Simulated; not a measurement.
Ionisation ladder of manganese, from Mn I to Mn XXII. Each ion is in the ground configuration listed by NIST, and IE = E(next ion) - E(this ion). Method: Dirac Kohn-Sham, exchange-only PBE, spin-unpolarised, spherical densities, finite nucleus; open shells fill j = l - 1/2 first; Fermi nuclear charge, rms radius 3.7057 fm; computed with a radial shooting solver on a logarithmic mesh with Libxc functionals.

species,configuration,E (hartree),"IE, Delta-SCF (eV)",-e(HOMO) (eV),HOMO,<r> HOMO (bohr),"IE, NIST (eV)",kind,error (eV)
Mn I,[Ar] 3d5 4s2,-1157.25714,7.775,4.450,4s1/2,3.17,7.434,exp.,+0.341
Mn II,[Ar] 3d5 4s1,-1156.97140,15.137,11.289,4s1/2,2.85,15.640,exp.,-0.503
Mn III,[Ar] 3d5,-1156.41513,31.353,23.247,3d5/2,1.17,33.67,exp.,-2.315
Mn IV,[Ar] 3d4,-1155.26292,49.602,40.092,3d3/2,1.05,51.2,semi-emp.,-1.608
Mn V,[Ar] 3d3,-1153.44007,70.212,59.523,3d3/2,0.973,72.4,semi-emp.,-2.198
Mn VI,[Ar] 3d2,-1150.85984,93.000,81.262,3d3/2,0.911,95.60,exp.,-2.604
Mn VII,[Ar] 3d1,-1147.44214,117.77,105.07,3d3/2,0.861,119.20,exp.,-1.4
Mn VIII,[Ar],-1143.11407,194.30,180.90,3p3/2,0.815,195.5,semi-emp.,-1.2
Mn IX,[Ne] 3s2 3p5,-1135.97351,221.72,207.86,3p3/2,0.796,221.9,semi-emp.,-0.2
Mn X,[Ne] 3s2 3p4,-1127.82543,250.01,235.72,3p3/2,0.778,248.6,semi-emp.,+1.4
Mn XI,[Ne] 3s2 3p3,-1118.63786,279.10,264.43,3p3/2,0.762,286.1,semi-emp.,-7.0
Mn XII,[Ne] 3s2 3p2,-1108.38107,310.98,295.85,3p1/2,0.741,314,semi-emp.,-3.4
Mn XIII,[Ne] 3s2 3p1,-1096.95269,341.65,326.22,3p1/2,0.727,344,semi-emp.,-2.0
Mn XIV,[Ne] 3s2,-1084.39733,404.09,388.71,3s1/2,0.720,403.0,semi-emp.,+1.1
Mn XV,[Ne] 3s1,-1069.54723,435.19,419.53,3s1/2,0.709,435.17,semi-emp.,0.0
Mn XVI,[Ne],-1053.55413,1133.4,1087.3,2p3/2,0.243,1134,semi-emp.,-0.3
Mn XVII,[He] 2s2 2p5,-1011.90143,1227.5,1180.0,2p3/2,0.238,1224,semi-emp.,+3.4
Mn XVIII,[He] 2s2 2p4,-966.79277,1324.0,1275.3,2p3/2,0.233,1320,semi-emp.,+3.7
Mn XIX,[He] 2s2 2p3,-918.13673,1422.8,1373.1,2p3/2,0.229,1431,semi-emp.,-8.1
Mn XX,[He] 2s2 2p2,-865.84808,1537.2,1485.9,2p1/2,0.222,1537,semi-emp.,0.0
Mn XXI,[He] 2s2 2p1,-809.35673,1641.0,1588.9,2p1/2,0.218,1643,semi-emp.,-2.2
Mn XXII,[He] 2s2,-749.05015,1791.0,1747.3,2s1/2,0.253,1789,semi-emp.,+2.3

Reference values: NIST Atomic Spectra Database (exp. = measured, semi-emp. = semi-empirical, theory = theoretical value adopted there). Errors are taken from the NIST values before rounding. The ionisation energy per charge of the ion left behind rises most, in proportion, at Mn XVI ([Ne]), from 29.013 to 70.839 eV. Against the entries that are not theoretical the mean signed error is -0.9 % and the largest -6.9 %. Spin polarisation and multiplet splitting are left out, so open shells lie too high by an amount that depends on their filling.

Beside tabulated values, note that spin-unpolarised runs miss the spin-polarisation part of the exchange energy of open shells.

Timing: 23 timed runs behind this took 0.02 to 2.7 s of wall time each (median 0.05 s), on one thread (processor not recorded).
